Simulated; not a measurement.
Ideal-gas functions of `OC1[SiH2]S1` at 800 K and 1 bar, from a frequency run at PBE0-D4/def2-TZVP.

Molar mass 92.2 g/mol, point group C1 (symmetry number 1), electronic degeneracy 1, moments of inertia 82.065, 111.786, 174.518 u Å². Harmonic wavenumbers (cm⁻¹, unscaled): 263, 292, 397, 502, 548, 577, 597, 691, 775, 952, 990, 1137, 1252, 1383, 2247, 2270, 3115, 3821.

Use S(trans) = R[1.5 ln M + 2.5 ln T − 1.1517]; rotational temperatures θ = 24.2544 K / I; S(rot) = R[ln(√π/σ · √(T³/θAθBθC)) + 1.5]; for each mode x = 1.438777 ν̃/T, S = R[x/(eˣ − 1) − ln(1 − e⁻ˣ)] and H = RT x/(eˣ − 1); 1 cm⁻¹ = 0.0119627 kJ/mol; R = 8.31446 J/(mol·K).

**Question.** By hand: the entropy, in J/(mol·K).

**Answer.** Translation 185.8. Rotation: θ = 0.2956, 0.217, 0.139 K, giving 120.2. Vibration, mode by mode: 14.62, 13.76, 11.29, 9.44, 8.76, 8.37, 8.11, 7.02, 6.20, 4.79, 4.54, 3.68, 3.13, 2.60, 0.75, 0.72, 0.20, 0.07, in all 108.0. Electronic 0.0. Sum 414.0 J/(mol·K).

**Question.** By hand: H − E and G − E in kJ/mol, counted from the electronic energy.

**Answer.** Zero-point energy ½ × 21809 × 0.0119627 = 130.4; thermal vibration 48.0; translation, rotation and pV give 4 RT = 26.6. H − E = 205.0 kJ/mol, and G − E = 205.0 − 800 × 414.0/1000 = -126.2 kJ/mol.

Vibration gives 26 % of the entropy. The sum counts one conformer and one mirror image; others add a mixing term.

Wall times of runs on this molecule (8 atoms): PBE0-D4/def2-TZVP relaxation, 35 s; PBE0-D4/def2-TZVP vibrational analysis, 2 min. They ran on 2 threads of Arm Neoverse V1. The hosts were shared, so the times are rough. The program was a development build.
